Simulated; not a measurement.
Correlation energies from several functionals, in hartree. Species: La3+ [Xe]; Am+ [Rn] 5f7 7s1. All-electron calculation, non-relativistic Kohn-Sham, exchange-only PBE, spin-polarised, spherical densities, point nucleus. Program: a radial shooting solver on a logarithmic mesh with Libxc functionals. Every spin shell is full or empty, so the densities are truly spherical. Functionals are evaluated on that one density, not self-consistently.

functional     La3+      Am+
PW92        -5.3500  -9.9770
VWN5        -5.3728  -10.017
PZ          -5.3509  -9.9805
Chachiyo    -5.2834  -9.8664
PBE         -2.9998  -5.9471
PBEsol      -3.3886  -6.6361
LYP         -2.8128  -5.1298
OP (B88)    -2.7411  -5.0423
TPSS        -3.0017  -5.9429
revTPSS     -3.0345  -5.9880
SCAN        -2.9902  -6.0108
r2SCAN      -3.0098  -6.0223
B95         -3.7019  -7.4304
Tao-Mo      -2.9037  -5.8317

Of two timed runs behind this, the shorter took 0.17 s of wall time and the longer 0.24 s, on one thread (processor not recorded).
